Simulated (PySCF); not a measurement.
Isomers of C4H9N2PSi, one GFN2-xTB conformer each. Single-point energies are computed at PBE0/pcSseg-1 (PySCF, gas phase, no added dispersion term), electronic only.

```
                   SMILES  GFN2-xTB relative energy (kcal/mol)
[H]/N=C\C(=C)/C=N/[SiH2]P                                 38.6
         C[SiH](C)n1cpcn1                                  0.0
      C=N[Si@@](N)(P)C#CC                                 43.7
```

Conformers: `[H]/[N:4]=[CH:3]\[C:2](=[CH2:1])/[CH:5]=[N:6]/[SiH2:7][PH2:8]` with C1–C2–C3–N4 -162°, C1–C2–C5–N6 9°, C5–N6–Si7–P8 115°, N6–Si7–P8–H 179° and -89°; `[CH3:1][SiH:2]([CH3:3])[n:4]1[cH:5][p:6][cH:7][n:8]1` with C1–Si2–N4–C5 -120°; `[CH2:1]=[N:2][Si@@:3]([NH2:4])([PH2:5])[C:6]#[C:7][CH3:8]` with C1–N2–Si3–N4 129°, N2–Si3–N4–H -53° and 83°, N2–Si3–P5–H 84° and 176°.

Question: What does PBE0/pcSseg-1 give for the same structures?

Answer: 
```tsv
SMILES	PBE0/pcSseg-1 E (Eh)	PBE0/pcSseg-1 (kcal/mol)	GFN2-xTB (kcal/mol)	point group
C[SiH](C)n1cpcn1	-897.59231	0.0	0.0	Cs
C=N[Si@@](N)(P)C#CC	-897.54436	30.1	43.7	C1
[H]/N=C\C(=C)/C=N/[SiH2]P	-897.51251	50.1	38.6	C1
```

Both levels put the same isomer lowest; measured from each level's own lowest isomer, the values differ by up to 13.6 kcal/mol (C=N[Si@@](N)(P)C#CC: 43.7 against 30.1). As drawn, the lowest has an aromatic ring, an N–N linkage and an Si–C bond, which the highest lacks; the highest has a C=N bond, an N–H bond and a C=C bond outside aromatic rings, which the lowest lacks.

Question: Which frontier levels, dipoles and rotational constants go with these structures?

Answer: 
| SMILES | HOMO (eV, PBE0/pcSseg-1) | LUMO (eV) | dipole (D) | A, B, C (MHz) |
| --- | --- | --- | --- | --- |
| C[SiH](C)n1cpcn1 | -6.87 | -0.48 | 2.83 | 3156, 834.1, 825.9 |
| C=N[Si@@](N)(P)C#CC | -6.85 | -0.89 | 3.01 | 1582, 858.8, 736.1 |
| [H]/N=C\C(=C)/C=N/[SiH2]P | -7.25 | -2.32 | 0.94 | 3249, 551.7, 510.1 |

Run times: 3 timed runs behind this (PBE0/pcSseg-1 NMR shielding; inputs of 17 atoms) needed 31 to 68 s of wall time each, on one thread of Arm Neoverse N1 or Intel Xeon Platinum 8488C. The hosts were shared with other jobs.
